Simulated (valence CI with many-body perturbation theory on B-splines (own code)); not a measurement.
## E1 transitions of Mt XCVI

Level of theory: valence CI with perturbative core correlation (CI+MBPT): four valence electrons over a frozen Dirac-Fock core [Ne], radial functions for each j: 11 s, 11 p, 9 d, 7 f, 5 g, 2 h, 1 i, with the one-electron correlation potential Σ1, the two-electron term Σ2, the three-electron term Σ3, Breit, model QED; selected CI, second order for the rest (own B-spline code, finite nucleus).

No measured spectrum was set against this ion. As an estimate, large intervals hold to a few tenths of a per cent, small ones and those within an open d or f shell to about a per cent.

Lines 1 to 50 of 279 in falling wavelength, among levels below 52753 × 10³ cm⁻¹, chosen from the strongest by gf and those to the six lowest levels. Wavelengths and rates use the calculated energies. Electric multipoles are in the length gauge, E1 and E2 with the static RPA response of the core. Weak lines are less certain than strong ones. Lines between different terms over intervals too small for the method are left out, as are lines whose strength nearly cancels. The highest levels of a list are the least certain.

Levels are named by their leading jj configuration (3d3/2^4 stands for four electrons in 3d with j = 3/2), which in mixed levels can hold well under half, so a name can repeat and another be missing. Letters in brackets count levels of one name in rising energy.

```
λ vac (nm)                           Upper                           Lower   A (s⁻¹)  S (a.u.) with core polarisation  S without
     4.635          (3s 3p1/2 3d3/2^2) J=3  (3s 3p1/2 3p3/2 3d3/2) J=2 [e]  1.47e+10                         5.05e-03   5.11e-03
     4.625      (3s 3p1/2 3p3/2 3d3/2) J=4          (3s^2 3p3/2 3d3/2) J=3  2.62e+10                         1.15e-02   1.16e-02
     4.242  (3s 3p1/2 3p3/2 3d5/2) J=4 [b]          (3s^2 3p3/2 3d5/2) J=3  1.57e+10                         5.33e-03   5.40e-03
     4.159  (3s 3p1/2 3p3/2 3d3/2) J=1 [c]          (3s^2 3p3/2 3d3/2) J=1  3.55e+10                         3.78e-03   3.82e-03
     4.154      (3s 3p1/2 3d3/2^2) J=2 [b]  (3s 3p1/2 3p3/2 3d3/2) J=2 [f]  2.50e+10                         4.43e-03   4.47e-03
     4.130  (3s 3p1/2 3p3/2 3d3/2) J=3 [a]      (3s 3p1/2 3p3/2^2) J=2 [b]  1.56e+10                         3.81e-03   3.85e-03
     4.103      (3s 3p1/2 3p3/2 3d5/2) J=5          (3s^2 3p3/2 3d5/2) J=4  5.17e+10                         1.94e-02   1.96e-02
     4.061          (3s 3p1/2 3p3/2^2) J=3              (3s^2 3p3/2^2) J=2  4.42e+10                         1.02e-02   1.03e-02
     4.011  (3s 3p1/2 3p3/2 3d5/2) J=4 [c]          (3s^2 3p3/2 3d5/2) J=3  3.95e+10                         1.13e-02   1.15e-02
     4.001          (3s 3p1/2^2 3p3/2) J=2          (3s^2 3p1/2 3p3/2) J=2  3.26e+10                         5.16e-03   5.22e-03
     3.958  (3s 3p1/2 3p3/2 3d5/2) J=2 [c]          (3s^2 3p3/2 3d5/2) J=1  3.25e+10                         4.97e-03   5.03e-03
     3.955  (3s 3p1/2 3p3/2 3d5/2) J=3 [b]          (3s^2 3p3/2 3d5/2) J=2  5.45e+10                         1.16e-02   1.18e-02
     3.908  (3s 3p1/2 3p3/2 3d5/2) J=1 [c]          (3s^2 3p3/2 3d5/2) J=1  5.56e+10                         4.91e-03   4.97e-03
     3.897  (3s 3p1/2 3p3/2 3d3/2) J=3 [c]          (3s^2 3p3/2 3d3/2) J=3  5.81e+10                         1.19e-02   1.20e-02
     3.885          (3s 3p1/2^2 3d5/2) J=3          (3s^2 3p1/2 3d5/2) J=3  4.66e+10                         9.43e-03   9.54e-03
     3.852       (3p1/2^2 3p3/2 3d3/2) J=1  (3s 3p1/2 3p3/2 3d3/2) J=1 [c]  6.36e+10                         5.38e-03   5.45e-03
     3.844          (3s 3p1/2^2 3p3/2) J=2          (3s^2 3p1/2 3p3/2) J=1  4.68e+10                         6.56e-03   6.64e-03
     3.828          (3s 3p1/2^2 3d5/2) J=3          (3s^2 3p1/2 3d5/2) J=2  7.12e+10                         1.38e-02   1.40e-02
     3.792  (3s 3p1/2 3p3/2 3d3/2) J=2 [b]      (3s 3p1/2 3p3/2^2) J=1 [a]  4.07e+10                         5.47e-03   5.53e-03
     3.781       (3p1/2^2 3p3/2 3d3/2) J=2  (3s 3p1/2 3p3/2 3d3/2) J=3 [b]  4.34e+10                         5.79e-03   5.85e-03
     3.777  (3s 3p1/2 3p3/2 3d5/2) J=2 [b]          (3s^2 3p3/2 3d5/2) J=2  4.80e+10                         6.37e-03   6.45e-03
     3.739          (3s 3p1/2^2 3d3/2) J=1          (3s^2 3p1/2 3d3/2) J=2  8.92e+10                         6.90e-03   6.99e-03
     3.737       (3p1/2^2 3p3/2 3d3/2) J=3  (3s 3p1/2 3p3/2 3d3/2) J=2 [d]  3.17e+10                         5.72e-03   5.79e-03
     3.725  (3s 3p1/2 3p3/2 3d5/2) J=2 [c]          (3s^2 3p3/2 3d5/2) J=3  4.72e+10                         6.02e-03   6.09e-03
     3.722  (3s 3p1/2 3p3/2 3d3/2) J=2 [b]      (3s 3p1/2 3p3/2^2) J=2 [b]  4.33e+10                         5.51e-03   5.58e-03
     3.697  (3s 3p1/2 3p3/2 3d5/2) J=2 [d]          (3s^2 3p3/2 3d5/2) J=1  3.89e+10                         4.86e-03   4.91e-03
     3.693      (3s 3p1/2 3p3/2^2) J=2 [b]              (3s^2 3p3/2^2) J=2  6.78e+10                         8.42e-03   8.51e-03
     3.692          (3s 3p1/2^2 3d3/2) J=1          (3s 3p1/2^2 3p3/2) J=1  3.82e+10                         2.85e-03   2.88e-03
     3.691  (3s 3p1/2 3p3/2 3d5/2) J=3 [d]          (3s^2 3p3/2 3d5/2) J=3  5.31e+10                         9.23e-03   9.34e-03
     3.647  (3s 3p1/2 3p3/2 3d5/2) J=4 [b]          (3s^2 3p3/2 3d5/2) J=4  3.10e+10                         6.68e-03   6.76e-03
     3.627      (3s 3p1/2 3p3/2^2) J=1 [a]              (3s^2 3p3/2^2) J=2  5.72e+10                         4.04e-03   4.09e-03
     3.622          (3s 3p1/2 3d3/2^2) J=3  (3s 3p1/2 3p3/2 3d3/2) J=2 [c]  2.73e+10                         4.48e-03   4.53e-03
     3.612       (3p1/2^2 3p3/2 3d3/2) J=1           (3p1/2^2 3p3/2^2) J=0  5.03e+10                         3.51e-03   3.54e-03
     3.611          (3s 3p1/2^2 3p3/2) J=1          (3s^2 3p1/2 3p3/2) J=2  9.72e+10                         6.78e-03   6.85e-03
     3.608       (3p1/2^2 3p3/2 3d3/2) J=3  (3s 3p1/2 3p3/2 3d3/2) J=3 [c]  7.44e+10                         1.21e-02   1.22e-02
     3.598          (3s 3p1/2^2 3d5/2) J=2          (3s^2 3p1/2 3d5/2) J=3  1.06e+11                         1.21e-02   1.23e-02
     3.594          (3s 3p1/2^2 3d3/2) J=2          (3s^2 3p1/2 3d3/2) J=2  8.15e+10                         9.33e-03   9.44e-03
     3.588  (3s 3p1/2 3p3/2 3d3/2) J=1 [d]          (3s^2 3p3/2 3d3/2) J=2  4.74e+10                         3.24e-03   3.27e-03
     3.583       (3p1/2^2 3p3/2 3d3/2) J=2  (3s 3p1/2 3p3/2 3d3/2) J=2 [c]  7.98e+10                         9.06e-03   9.17e-03
     3.567          (3s^2 3p1/2 3d3/2) J=2          (3s^2 3p1/2 3p3/2) J=2  3.26e+10                         3.65e-03   3.69e-03
     3.557  (3s 3p1/2 3p3/2 3d3/2) J=2 [c]      (3s 3p1/2 3p3/2^2) J=2 [b]  6.78e+10                         7.53e-03   7.61e-03
     3.550          (3s 3p1/2^2 3d3/2) J=2          (3s 3p1/2^2 3p3/2) J=1  2.94e+10                         3.24e-03   3.28e-03
     3.532           (3p1/2^2 3d3/2^2) J=2       (3p1/2^2 3p3/2 3d3/2) J=1  4.82e+10                         5.24e-03   5.30e-03
     3.516      (3s 3p1/2 3d3/2^2) J=2 [a]  (3s 3p1/2 3p3/2 3d3/2) J=3 [a]  4.28e+10                         4.59e-03   4.64e-03
     3.505           (3p1/2^2 3p3/2^2) J=0      (3s 3p1/2 3p3/2^2) J=1 [a]  2.05e+11                         4.37e-03   4.41e-03
     3.502  (3s 3p1/2 3p3/2 3d5/2) J=3 [c]          (3s^2 3p3/2 3d5/2) J=4  7.75e+10                         1.15e-02   1.16e-02
     3.493  (3s 3p1/2 3p3/2 3d5/2) J=2 [d]          (3s^2 3p3/2 3d5/2) J=3  3.43e+10                         3.61e-03   3.65e-03
     3.482          (3s 3p1/2^2 3p3/2) J=1          (3s^2 3p1/2 3p3/2) J=1  4.25e+10                         2.66e-03   2.69e-03
     3.475  (3s 3p1/2 3p3/2 3d5/2) J=4 [c]          (3s^2 3p3/2 3d5/2) J=4  4.11e+10                         7.65e-03   7.74e-03
     3.450      (3s 3p1/2 3p3/2 3d3/2) J=4          (3s 3p1/2 3p3/2^2) J=3  1.81e+10                         3.31e-03   3.34e-03
```

Timing: the calculation behind this took 3.5 min (wall time) on one thread of Arm Neoverse V1. The host was shared, so the time is rough.
